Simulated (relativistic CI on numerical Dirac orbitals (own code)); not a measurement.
# Hyperfine structure of Ac LII, mass number 227

Method of calculation: Dirac-Coulomb-Breit CI, separate exchange-only KLI orbitals for each configuration, QED by a radiative potential, unscaled Slater integrals (own radial code, finite nucleus).

CI space (outside the closed core [Ar] 3d10): 4s²4p⁶4d², 4s²4p⁶4d4f, 4s²4p⁵4d³, 4s²4p⁵4d²4f, 4s4p⁶4d³, 4s4p⁶4d²4f, 4s²4p⁶4f5s, 4s²4p⁶4d5s, 4s²4p⁶4d5p, 4s²4p⁶4f², 4s²4p⁵4f³, 4s4p⁶4f³, 4s²4p⁶4f5p, 4s²4p⁵4f²5p, 4s4p⁶4f²5p. Double excitations out of closed p, d and f shells are left out; levels of such configurations are missing from the list, as are those of other unlisted configurations, and high levels can miss mixing partners.

Nuclear spin I = 3/2, μ = 1.1 μN, Q = 1.74 b (tables of Stone and Pyykkö). The electronic factors are computed for point nuclear moments, without core polarisation or the Bohr-Weisskopf and QED corrections.

```
        Level  E (cm⁻¹)  A (MHz)  B (MHz)
4s²4p⁶4d² ³F2         0    44700     3520
4s²4p⁶4d² ³F3    390969    25010    27800
4s²4p⁶4d² ³P1    449001    -3248    31800
4s²4p⁶4d² ¹G4    450158    27020   153000
4s²4p⁶4d² ³F4    816347    17310    78300
```

Levels with J = 0, under 50 % of one LS term, or S terms without an open s electron are left out. Small factors come from cancelling terms and can be off by tens of per cent or more.

At this charge energies of transitions that change n are usually good to better than 1 %, and those within a shell (Δn = 0) to a few per cent.

Question: Give the hyperfine levels of 4s²4p⁶4d² ³F2 relative to its centre of gravity.

Answer: With K = F(F + 1) − I(I + 1) − J(J + 1), E = AK/2 + B[¾K(K + 1) − I(I + 1)J(J + 1)]/[2I(2I − 1)J(2J − 1)]: F = 1/2: -198100, F = 3/2: -134100, F = 5/2: -24550, F = 7/2: 135000 MHz.

LS names give the leading component of a level, which can be under half, so a name can repeat, a term be missing and a line seem to break the LS rules.

Time and hardware: the run behind this took 2.6 s of wall time on one thread of Intel Xeon Platinum 8488C (Sapphire Rapids). The host was shared with other jobs.
